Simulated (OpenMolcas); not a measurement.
## Pa4+: moving the ligands

Pa4+ with 6 ligands (bromide, chloride on the axis) in tetragonal octahedral coordination (D4h) at 2.81 Å, the axial distance 2.661 Å. A charge of +0.333 e stands 2.6 Å behind each ligand. Ligand basis ANO-RCC-VDZP.

```
Program             : OpenMolcas 26.06
Method              : CASSCF
Basis               : ANO-RCC-VDZP [8s7p5d3f1g]
Scalar Hamiltonian  : DKH2, point nucleus
Active space        : 1 electron in 7 orbitals (5f)
State averaging     : 2S+1 = 2 odd, 7 roots
Spin-orbit coupling : state interaction with AMFI integrals over the reference wave functions
```

Runs around this geometry, states (labels of D4, the rotations of D4h). Energies in cm-1 above the lowest state or level, χT in cm3 K/mol.

| R (Å) | Ground state | First state of that spin | First gap with spin-orbit (degeneracies) | Width of lowest J | χT at 300 K |
| --- | --- | --- | --- | --- | --- |
| 2.64 | 2B1 | 2B2 1193 | 1794 (2, 2) | 2342 | 0.247 |
| 2.81 | 2B1 | 2B2 858.6 | 1344 (2, 2) | 1759 | 0.310 |
| 2.93 | 2B1 | 2B2 708.8 | 1110 (2, 2) | 1452 | 0.355 |

Taking the width of the lowest J multiplet as R^-n, n = -ln(1452 / 2342) / ln(2.93 / 2.64) = 4.6 between the shortest and longest distance.

No measured value stands beside these numbers; the geometry was imposed, not optimised, and the real ion may take another.

Run times: 3 timed runs behind this (inputs of 7 atoms) took 44 to 55 s of wall time each, on one thread of Arm Neoverse V1 or Arm Neoverse V2. Launch command: `OMP_NUM_THREADS=1 MOLCAS_MEM=2457 MOLCAS_PROJECT=a pymolcas a.inp > a.log`. The hosts were shared with other jobs.
